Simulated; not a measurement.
Consider the redistribution: `C=C1O[Si]1(C)N` + `O[Si]1(S)C[SiH2]1` → `C=C1O[Si]1(C)S` + `N[Si]1(O)C[SiH2]1`.

Calculated with an electronic-structure code (gas phase, PBE0-D4/def2-TZVP geometries, no zero-point term in ΔE). CBS: MP2 limit from def2 TZ/QZ plus the TZ coupled-cluster correction, frozen cores. Functionals use def2-TZVPP. B3LYP here is the variant with VWN-RPA as its local correlation; programs differ in this. One conformer a species, not always the lowest.

`C=C1O[Si]1(C)N`:

Z-matrix (Å, degrees):
```
Si
C 1 1.846
C 1 1.776 2 124.8
N 1 1.686 2 110.5 3 162.6
O 1 1.681 2 116.8 3 -56.3
H 2 1.092 1 111.3 3 -101.7
H 2 1.093 1 110.7 3 138.0
H 2 1.091 1 109.6 3 18.6
C 3 1.320 1 169.5 2 89.4
H 4 1.006 1 123.1 2 -177.8
H 4 1.005 1 123.0 2 11.9
H 9 1.082 3 119.9 1 -6.5
H 9 1.085 3 121.3 1 173.5
```

`O[Si]1(S)C[SiH2]1`:

```xyz
11

O     1.688    0.753   -1.056
Si    0.223    0.569   -0.339
S    -0.789    2.388    0.081
C     0.206   -0.759    0.962
Si   -1.018   -1.296   -0.428
H     1.703    1.243   -1.881
H     0.147    2.851    0.932
H     1.097   -1.381    1.044
H    -0.214   -0.528    1.939
H    -2.456   -1.343   -0.067
H    -0.589   -2.496   -1.187
```

`C=C1O[Si]1(C)S`:

Z-matrix (Å, degrees):
```
Si
C 1 1.844
C 1 1.775 2 125.7
S 1 2.109 2 109.7 3 164.0
O 1 1.681 2 118.1 3 -57.0
H 2 1.092 1 110.9 3 -103.5
H 2 1.091 1 109.5 3 16.9
H 2 1.093 1 110.3 3 136.7
C 3 1.318 1 168.7 2 87.0
H 4 1.344 1 93.2 2 -177.2
H 9 1.081 3 119.9 1 -5.2
H 9 1.085 3 121.2 1 174.9
```

`N[Si]1(O)C[SiH2]1`:

Cartesian coordinates in Å:
```
N -1.526 -1.239 -0.574
Si 0.022 -0.594 -0.326
O 1.136 -1.698 -0.810
C 0.222 0.340 1.263
Si 0.515 1.604 -0.178
H -2.281 -1.022 0.053
H -1.847 -1.550 -1.475
H 1.914 -1.333 -1.234
H -0.615 0.508 1.940
H 1.131 0.115 1.823
H -0.539 2.646 -0.294
H 1.868 2.223 -0.189
```

```tsv
level	ΔE (kJ/mol)	difference from CCSD(T)/CBS
PBE-D4	12.4	-1.5
r2SCAN-D4	12.9	-1.0
PBE0-D4	14.0	0.1
B3LYP-D4	14.9	1.0
ωB97X-V	14.8	0.9
ωB97M-V	14.7	0.8
B2PLYP	14.4	0.5
PBE	12.3	-1.6
r2SCAN	12.9	-1.0
PBE0	13.9	0.0
HF/def2-TZVPP	17.8	3.9
MP2/def2-TZVPP	14.0	0.1
CCSD/def2-TZVPP	14.6	0.7
SCS-MP2/def2-QZVPP	14.4	0.5
HF/CBS(def2)	17.7	3.8
CCSD/CBS(def2)	14.8	0.9
CCSD(T)/CBS	13.9	0
```

Largest T1 diagnostic among the species: 0.014.

In def2-TZVPP, CCSD(T) changes the Hartree–Fock value by −4.1 kJ/mol (the triples alone add −0.9 kJ/mol) and MP2 changes it by −3.8 kJ/mol.

CCSD(T)/CBS has its own doubt, a few kJ/mol and more with outer-core shells, so smaller differences from it don't rank the levels.

Wall times of runs on species here (11 to 13 atoms): PBE-D4/def2-TZVPP single point (4 runs), 2.9 to 3.9 s each; r2SCAN-D4/def2-TZVPP single point (4 runs), 4.9 to 6.5 s each; wB97X-V/def2-TZVPP single point (4 runs), 9 to 11 s each; wB97M-V/def2-TZVPP single point (4 runs), 12 to 15 s each; PBE0-D4/def2-TZVP relaxation (4 runs), 59 s to 2.3 min each; CCSD(T)/def2-TZVPP single point (4 runs), 2 to 20 min each. They ran on 4 threads of various Arm Neoverse and Intel Xeon processors. The hosts were shared, so the times are rough. The program was a development build.
